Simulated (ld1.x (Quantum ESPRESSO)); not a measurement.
**Po: TM pseudisation with LDA (PZ), scalar-relativistic reference atom.**

The input file (ld1.x (Quantum ESPRESSO) 7.5):

```
&input
   title='Po', zed=84., rel=1, dft='PZ', iswitch=3,
   config='[Xe] 4f14 5d10 6s2 6p4',
   nld=3, rlderiv=2.15, eminld=-15.0, emaxld=5.0, deld=0.04
 /
 &inputp
   pseudotype=2, tm=.true., lloc=-1, rcloc=1.30,
   nlcc=.false.,
   file_pseudopw='Po.UPF', file_wfcaegen='ae.wfc', file_wfcncgen='nc.wfc', file_beta='beta', file_chi='chi'
 /
3
5S  1  0   2.00   0.00  1.15  1.15  0.0
5P  2  1   6.00   0.00  1.05  1.05  0.0
5D  3  2  10.00   0.00  1.95  1.95  0.0
 &test
   configts(1)='5s2 5p6 5d10 6s2 6p4'
 /
```

Command:

```bash
ld1.x < Po.in > Po.out
```

The program printed (shortened: banner, matrices, multipoles, cross overlaps and the repeated all-electron block are left out):

```
Program LD1 v.7.5
     --------------------------- All-electron run ----------------------------

     Po
     scalar relativistic calculation

     atomic number is 84.00
     dft =PZ   lsd =0 sic =0 latt =0  beta=0.20 tr2=1.0E-14
     Exchange-correlation= PZ
                           (   1   1   0   0   0   0   0)
     mesh =1283 r(mesh) =  98.90732 a.u. xmin = -7.00 dx = 0.01250
     1 Ry =  13.60569312 eV, c = 137.03599908

     n l     nl                  e(Ry)          e(Ha)          e(eV)
     1 0     1S 1( 2.00)     -6851.4144     -3425.7072    -93218.2413
     2 0     2S 1( 2.00)     -1236.6459      -618.3230    -16825.4248
     2 1     2P 1( 6.00)     -1054.9784      -527.4892    -14353.7127
     3 0     3S 1( 2.00)      -300.1086      -150.0543     -4083.1854
     3 1     3P 1( 6.00)      -248.4133      -124.2066     -3379.8349
     4 0     4S 1( 2.00)       -69.7376       -34.8688      -948.8282
     4 1     4P 1( 6.00)       -52.8045       -26.4022      -718.4413
     3 2     3D 1(10.00)      -197.2940       -98.6470     -2684.3219
     5 0     5S 1( 2.00)       -12.6510        -6.3255      -172.1251
     5 1     5P 1( 6.00)        -7.8107        -3.9054      -106.2701
     4 2     4D 1(10.00)       -33.7185       -16.8592      -458.7632
     4 3     4F 1(14.00)       -12.7511        -6.3755      -173.4875
     5 2     5D 1(10.00)        -2.4497        -1.2249       -33.3303
     6 0     6S 1( 2.00)        -1.2640        -0.6320       -17.1976
     6 1     6P 1( 4.00)        -0.4275        -0.2138        -5.8166

     final scf error:  1.8E-15 reached in  30 iterations

     Etot =  -44362.022365 Ry,  -22181.011182 Ha, -603576.062612 eV

     Ekin =   50511.673018 Ry,   25255.836509 Ha,  687246.322215 eV
     Encl = -111067.308980 Ry,  -55533.654490 Ha,-1511147.721973 eV
     Eh   =   16975.919960 Ry,    8487.959980 Ha,  230969.157456 eV
     Exc  =    -782.306364 Ry,    -391.153182 Ha,  -10643.820310 eV

     normalization and overlap integrals

     s(1S/1S) =  1.000000  <r> =   0.0155  <r2> =    0.0003  r(max) =   0.0095
     s(2S/2S) =  1.000000  <r> =   0.0654  <r2> =    0.0051  r(max) =   0.0554
     s(2P/2P) =  1.000000  <r> =   0.0597  <r2> =    0.0044  r(max) =   0.0465
     s(3S/3S) =  1.000000  <r> =   0.1688  <r2> =    0.0326  r(max) =   0.1563
     s(3P/3P) =  1.000000  <r> =   0.1712  <r2> =    0.0340  r(max) =   0.1563
     s(4S/4S) =  1.000000  <r> =   0.3703  <r2> =    0.1547  r(max) =   0.3479
     s(4P/4P) =  1.000000  <r> =   0.3957  <r2> =    0.1778  r(max) =   0.3703
     s(3D/3D) =  1.000000  <r> =   0.1552  <r2> =    0.0282  r(max) =   0.1280
     s(5S/5S) =  1.000000  <r> =   0.8084  <r2> =    0.7317  r(max) =   0.7552
     s(5P/5P) =  1.000000  <r> =   0.9204  <r2> =    0.9541  r(max) =   0.8346
     s(4D/4D) =  1.000000  <r> =   0.4145  <r2> =    0.1982  r(max) =   0.3750
     s(4F/4F) =  1.000000  <r> =   0.4291  <r2> =    0.2191  r(max) =   0.3351
     s(5D/5D) =  1.000000  <r> =   1.1758  <r2> =    1.5946  r(max) =   0.9942
     s(6S/6S) =  1.000000  <r> =   2.0490  <r2> =    4.7441  r(max) =   1.7890
     s(6P/6P) =  1.000000  <r> =   2.8130  <r2> =    9.1318  r(max) =   2.2972

     ------------------------ End of All-electron run ------------------------

     --------------------- Generating NC pseudopotential ---------------------

      Generating local potential from pseudized AE potential:
      Matching radius rcloc =   1.3000

      Local pseudo, rcloc= 1.309 Estimated cut-off energy=    14.67 Ry

      Wfc   5S  rcut= 1.155  Using Troullier-Martins method

      Wfc   5P  rcut= 1.045  Using Troullier-Martins method

      Wfc   5D  rcut= 1.953  Using Troullier-Martins method

     ------------------- End of pseudopotential generation -------------------

     Computing logarithmic derivative in   2.14460
     Computing logarithmic derivative in   2.14460
     Computing the partial wave expansion
     R is outside the sphere for l=    0 j= 0.00
     R is outside the sphere for l=    1 j= 0.00
     R is outside the sphere for l=    2 j= 0.00

     ---------------------- Testing the pseudopotential ----------------------

     Po
     scalar relativistic calculation

     atomic number is 84.00   valence charge is 24.00
     dft =PZ   lsd =0 sic =0 latt =0  beta=0.20 tr2=1.0E-14
     mesh =1283 r(mesh) =  98.90732 xmin = -7.00 dx = 0.01250

     n l     nl             e AE (Ry)        e PS (Ry)    De AE-PS (Ry)
     1 0     5S   1( 2.00)      -12.65096      -12.65098        0.00002
     2 1     5P   1( 6.00)       -7.81071       -7.81085        0.00015
     3 2     5D   1(10.00)       -2.44973       -2.44973        0.00000
     2 0     6S   1( 2.00)       -1.26400       -1.23395       -0.03005  !
     3 1     6P   1( 4.00)       -0.42751       -0.42273       -0.00478

     eps = 6.4E-15  iter = 19

     Etot =  -44362.022365 Ry,  -22181.011182 Ha, -603576.062612 eV
     Etotps =  -474.753171 Ry,    -237.376586 Ha,   -6459.345960 eV

     Ekin =     141.672987 Ry,      70.836494 Ha,    1927.559191 eV
     Encl =    -990.903333 Ry,    -495.451667 Ha,  -13481.926663 eV
     Ehrt =     385.055305 Ry,     192.527652 Ha,    5238.944312 eV
     Ecxc =     -35.393429 Ry,     -17.696715 Ha,    -481.552136 eV
     Epseu=      24.815299 Ry,      12.407649 Ha,     337.629337 eV

     ---------------------- End of pseudopotential test ----------------------
```

Generation and configuration tests took about 6.5 s on one core of a shared server CPU.

Transferability test of the new file with ld1.x, input:

```
&input
   title='Po', zed=84., rel=1, dft='PZ', iswitch=2,
   config='[Xe] 4f14 5d10 6s2 6p4'
 /
 &test
   file_pseudo='Po.UPF', nconf=10,
   configts(1)='5s2 5p6 5d10 6s2 6p4',
   configts(2)='5s2 5p6 5d10 6s2 6p3',
   configts(3)='5s2 5p6 5d10 6s2 6p2',
   configts(4)='5s2 5p6 5d10 6s2 6p1',
   configts(5)='5s2 5p6 5d10 6s2 6p3.5',
   configts(6)='5s2 5p6 5d10 6s2 6p4.3',
   configts(7)='5s2 5p6 5d10 6s1 6p5',
   configts(8)='5s2 5p6 5d10 6s1 6p4',
   configts(9)='5s2 5p6 5d10 6s2 6p4', lsdts(9)=1,
   configts(10)='5s2 5p6 5d10 6s2 6p3', lsdts(10)=1
 /
```

```bash
ld1.x < Po.test.in > Po.test.out
```

Pseudopotential blocks of its output, shortened (energy terms left out):

```
     ---------------------- Testing the pseudopotential ----------------------

     n l     nl             e AE (Ry)        e PS (Ry)    De AE-PS (Ry)
     1 0     5S   1( 2.00)      -12.65096      -12.65098        0.00002
     2 1     5P   1( 6.00)       -7.81071       -7.81085        0.00015
     3 2     5D   1(10.00)       -2.44973       -2.44973        0.00000
     2 0     6S   1( 2.00)       -1.26400       -1.23395       -0.03005  !
     3 1     6P   1( 4.00)       -0.42751       -0.42273       -0.00478

     eps = 6.1E-15  iter = 19

     Etot =  -44362.022365 Ry,  -22181.011182 Ha, -603576.062612 eV
     Etotps =  -474.753171 Ry,    -237.376586 Ha,   -6459.345960 eV

     ---------------------- End of pseudopotential test ----------------------

          ---------------------- Testing the pseudopotential ----------------------

     n l     nl             e AE (Ry)        e PS (Ry)    De AE-PS (Ry)
     1 0     5S   1( 2.00)      -13.28450      -13.28092       -0.00358
     2 1     5P   1( 6.00)       -8.44374       -8.44027       -0.00347
     3 2     5D   1(10.00)       -3.07957       -3.07608       -0.00349
     2 0     6S   1( 2.00)       -1.86024       -1.82618       -0.03406  !
     3 1     6P   1( 3.00)       -0.97194       -0.96427       -0.00767  !

     eps = 6.8E-15  iter = 22

     Etot =  -44361.329088 Ry,  -22180.664544 Ha, -603566.630100 eV
     Etotps =  -474.065793 Ry,    -237.032897 Ha,   -6449.993704 eV
     dEtot_ae =       0.693277 Ry
     dEtot_ps =       0.687378 Ry,   Delta E=       0.005899 Ry

     ---------------------- End of pseudopotential test ----------------------

          ---------------------- Testing the pseudopotential ----------------------

     n l     nl             e AE (Ry)        e PS (Ry)    De AE-PS (Ry)
     1 0     5S   1( 2.00)      -14.00693      -13.99964       -0.00729  !
     2 1     5P   1( 6.00)       -9.16493       -9.15766       -0.00727  !
     3 2     5D   1(10.00)       -3.79466       -3.78754       -0.00712  !
     2 0     6S   1( 2.00)       -2.52492       -2.48650       -0.03843  !
     3 1     6P   1( 2.00)       -1.57905       -1.56833       -0.01072  !

     eps = 3.3E-16  iter = 15

     Etot =  -44360.058679 Ry,  -22180.029339 Ha, -603549.345301 eV
     Etotps =  -472.803940 Ry,    -236.401970 Ha,   -6432.825318 eV
     dEtot_ae =       1.963686 Ry
     dEtot_ps =       1.949231 Ry,   Delta E=       0.014455 Ry

     ---------------------- End of pseudopotential test ----------------------

          ---------------------- Testing the pseudopotential ----------------------

     n l     nl             e AE (Ry)        e PS (Ry)    De AE-PS (Ry)
     1 0     5S   1( 2.00)      -14.80073      -14.78961       -0.01112  !
     2 1     5P   1( 6.00)       -9.95662       -9.94534       -0.01128  !
     3 2     5D   1(10.00)       -4.57701       -4.56606       -0.01095  !
     2 0     6S   1( 2.00)       -3.24083       -3.19770       -0.04313  !
     3 1     6P   1( 1.00)       -2.23309       -2.21917       -0.01393  !

     eps = 2.1E-15  iter = 16

     Etot =  -44358.156949 Ry,  -22179.078475 Ha, -603523.470951 eV
     Etotps =  -470.913564 Ry,    -235.456782 Ha,   -6407.105435 eV
     dEtot_ae =       3.865416 Ry
     dEtot_ps =       3.839608 Ry,   Delta E=       0.025808 Ry

     ---------------------- End of pseudopotential test ----------------------

          ---------------------- Testing the pseudopotential ----------------------

     n l     nl             e AE (Ry)        e PS (Ry)    De AE-PS (Ry)
     1 0     5S   1( 2.00)      -12.95505      -12.95327       -0.00177
     2 1     5P   1( 6.00)       -8.11462       -8.11297       -0.00164
     3 2     5D   1(10.00)       -2.75238       -2.75065       -0.00173
     2 0     6S   1( 2.00)       -1.55204       -1.52003       -0.03201  !
     3 1     6P   1( 3.50)       -0.69056       -0.68435       -0.00621  !

     eps = 1.8E-15  iter = 19

     Etot =  -44361.743805 Ry,  -22180.871903 Ha, -603572.272613 eV
     Etotps =  -474.477252 Ry,    -237.238626 Ha,   -6455.591881 eV
     dEtot_ae =       0.278560 Ry
     dEtot_ps =       0.275920 Ry,   Delta E=       0.002640 Ry

     ---------------------- End of pseudopotential test ----------------------

          ---------------------- Testing the pseudopotential ----------------------

     n l     nl             e AE (Ry)        e PS (Ry)    De AE-PS (Ry)
     1 0     5S   1( 2.00)      -12.48275      -12.48383        0.00108
     2 1     5P   1( 6.00)       -7.64254       -7.64374        0.00120
     3 2     5D   1(10.00)       -2.28202       -2.28305        0.00103
     2 0     6S   1( 2.00)       -1.10287       -1.07394       -0.02893  !
     3 1     6P   1( 4.30)       -0.28018       -0.27624       -0.00394

     eps = 5.3E-15  iter = 26

     Etot =  -44362.128251 Ry,  -22181.064126 Ha, -603577.503270 eV
     Etotps =  -474.857805 Ry,    -237.428902 Ha,   -6460.769567 eV
     dEtot_ae =      -0.105886 Ry
     dEtot_ps =      -0.104633 Ry,   Delta E=      -0.001253 Ry

     ---------------------- End of pseudopotential test ----------------------

          ---------------------- Testing the pseudopotential ----------------------

     n l     nl             e AE (Ry)        e PS (Ry)    De AE-PS (Ry)
     1 0     5S   1( 2.00)      -12.77587      -12.77442       -0.00145
     2 1     5P   1( 6.00)       -7.93406       -7.93180       -0.00225
     3 2     5D   1(10.00)       -2.56487       -2.56220       -0.00267
     2 0     6S   1( 1.00)       -1.33661       -1.30451       -0.03210  !
     3 1     6P   1( 5.00)       -0.47358       -0.46786       -0.00573  !

     eps = 4.7E-15  iter = 19

     Etot =  -44361.172596 Ry,  -22180.586298 Ha, -603564.500912 eV
     Etotps =  -473.929100 Ry,    -236.964550 Ha,   -6448.133898 eV
     dEtot_ae =       0.849769 Ry
     dEtot_ps =       0.824071 Ry,   Delta E=       0.025698 Ry

     ---------------------- End of pseudopotential test ----------------------

          ---------------------- Testing the pseudopotential ----------------------

     n l     nl             e AE (Ry)        e PS (Ry)    De AE-PS (Ry)
     1 0     5S   1( 2.00)      -13.41356      -13.40843       -0.00513  !
     2 1     5P   1( 6.00)       -8.57112       -8.56512       -0.00600  !
     3 2     5D   1(10.00)       -3.19847       -3.19216       -0.00632  !
     2 0     6S   1( 1.00)       -1.93694       -1.90070       -0.03624  !
     3 1     6P   1( 4.00)       -1.02537       -1.01652       -0.00885  !

     eps = 4.0E-15  iter = 22

     Etot =  -44360.429197 Ry,  -22180.214598 Ha, -603554.386458 eV
     Etotps =  -473.192663 Ry,    -236.596331 Ha,   -6438.114157 eV
     dEtot_ae =       1.593168 Ry
     dEtot_ps =       1.560509 Ry,   Delta E=       0.032659 Ry

     ---------------------- End of pseudopotential test ----------------------

          ---------------------- Testing the pseudopotential ----------------------

     n l     nl             e AE (Ry)        e PS (Ry)    De AE-PS (Ry)
     1 0     5S   1( 1.00)      -12.64877      -12.65054        0.00177
     2 1     5P   1( 3.00)       -7.80903       -7.81032        0.00129
     3 2     5D   1( 5.00)       -2.45263       -2.45308        0.00045
     2 0     6S   1( 1.00)       -1.28861       -1.25884       -0.02977  !
     3 1     6P   1( 3.00)       -0.45466       -0.44981       -0.00485
     1 0     5S   2( 1.00)      -12.64267      -12.64071       -0.00196
     2 1     5P   2( 3.00)       -7.80203       -7.80083       -0.00120
     3 2     5D   2( 5.00)       -2.43650       -2.43587       -0.00063
     2 0     6S   2( 1.00)       -1.22761       -1.19712       -0.03049  !
     3 1     6P   2( 1.00)       -0.38897       -0.38420       -0.00476

     eps = 1.9E-15  iter = 25

     Etot =  -44362.054881 Ry,  -22181.027440 Ha, -603576.505011 eV
     Etotps =  -474.785670 Ry,    -237.392835 Ha,   -6459.788131 eV
     dEtot_ae =      -0.032516 Ry
     dEtot_ps =      -0.032499 Ry,   Delta E=      -0.000017 Ry

     ---------------------- End of pseudopotential test ----------------------

          ---------------------- Testing the pseudopotential ----------------------

     n l     nl             e AE (Ry)        e PS (Ry)    De AE-PS (Ry)
     1 0     5S   1( 1.00)      -13.27901      -13.27834       -0.00068
     2 1     5P   1( 3.00)       -8.43925       -8.43764       -0.00161
     3 2     5D   1( 5.00)       -3.08307       -3.08026       -0.00282
     2 0     6S   1( 1.00)       -1.90026       -1.86661       -0.03365  !
     3 1     6P   1( 3.00)       -1.01746       -1.00966       -0.00780  !
     1 0     5S   2( 1.00)      -13.26847      -13.26134       -0.00713  !
     2 1     5P   2( 3.00)       -8.42707       -8.42116       -0.00590  !
     3 2     5D   2( 5.00)       -3.05478       -3.05011       -0.00467
     2 0     6S   2( 1.00)       -1.79136       -1.75642       -0.03494  !
     3 1     6P   2( 0.00)       -0.89314       -0.88554       -0.00760  !

     eps = 3.4E-15  iter = 24

     Etot =  -44361.417996 Ry,  -22180.708998 Ha, -603567.839753 eV
     Etotps =  -474.154683 Ry,    -237.077341 Ha,   -6451.203103 eV
     dEtot_ae =       0.604369 Ry
     dEtot_ps =       0.598489 Ry,   Delta E=       0.005880 Ry

     ---------------------- End of pseudopotential test ----------------------
```
